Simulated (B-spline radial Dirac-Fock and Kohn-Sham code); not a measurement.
Binding energies of Cm²⁴⁺

System: curium as Cm²⁴⁺, 1s2 2s2 2p6 3s2 3p6 3d10 4s2 4p6 4d10 4f14 5s2 5p6 5d4; nuclear rms radius 5.8153 fm (A = 247).

Input of the calculation (task.json; shells as n, l, electrons):

```json
{"items": [{
  "Z": 96,
  "q": 24,
  "cfg": [[1, 0, 2], [2, 0, 2], [2, 1, 6], [3, 0, 2], [3, 1, 6], [3, 2, 10], [4, 0, 2], [4, 1, 6], [4, 2, 10], [4, 3, 14], [5, 0, 2], [5, 1, 6], [5, 2, 4]],
  "A": 247,
  "rrms": 5.8153,
  "do": ["binding"]
}]}
```

Launch: `python xray_run.py task.json out`

Method: Dirac-Fock (average of configuration) total-energy differences with a finite nucleus, the Breit interaction including its frequency dependence, and self-energy and vacuum-polarisation corrections. Computed with a radial finite-basis atomic code. The model has no electron correlation. Energies are counted from the vacuum level.

All terms are in eV, carry their sign (relaxation lowers the binding energy) and add up to the binding energy; ⟨r⟩ is the mean radius of the orbital in the initial state.

```tsv
subshell	−ε (Koopmans)	relaxation	Breit	QED	binding energy	⟨r⟩ (bohr)
K	129801.2	-96.31	-557.79	-298.47	128848.7	0.013
L1	25324.2	-52.93	-70.97	-50.80	25149.5	0.053
L2	24451.7	-59.03	-117.33	-5.06	24270.3	0.043
L3	19706.9	-52.12	-60.54	-6.88	19587.4	0.053
M1	7007.1	-25.68	-14.48	-11.95	6955.0	0.138
M2	6610.2	-27.34	-24.22	-1.56	6557.1	0.129
M3	5492.7	-23.68	-11.74	-1.88	5455.4	0.148
M4	4874.4	-27.41	-10.61	0.80	4837.2	0.128
M5	4654.9	-26.22	-7.09	0.26	4621.8	0.133
N1	2299.5	-7.83	-3.60	-3.25	2284.8	0.298
N2	2116.6	-8.04	-6.03	-0.35	2102.2	0.295
N3	1813.0	-6.41	-2.60	-0.46	1803.6	0.331
N4	1522.7	-6.84	-2.04	0.24	1514.1	0.326
N5	1467.1	-6.37	-1.17	0.11	1459.6	0.336
N6	1086.4	-7.28	-0.32	0.23	1079.0	0.319
N7	1071.4	-7.02	0.08	0.17	1064.6	0.324
O1	942.8	-1.15	-1.04	-0.92	939.7	0.594
O2	861.6	-1.15	-1.64	-0.09	858.7	0.608
O3	776.0	-0.86	-0.70	-0.12	774.4	0.667
O4,5	649.8	-0.71	-0.35	0.05	648.8	0.721
```

For the deepest level, K (1s), the Breit terms make up -0.433 % of the binding energy, QED -0.232 % and orbital relaxation -0.075 %.

Going to the tabulated ground configuration of the next ion removes an electron from O4,5 (5d), computed at 648.8 eV. NIST lists 657 ± 4 eV as the ionisation energy of this species (theoretical), +8.22 eV from the computed value. Where a p, d or f shell is open in either ion the computed value averages over both j values and all terms, while the table refers to the lowest levels; that difference holds spin-orbit splitting (largest in heavy or highly charged ions), term energies where several electrons share open shells, and correlation, and it can reach 10 % or more.
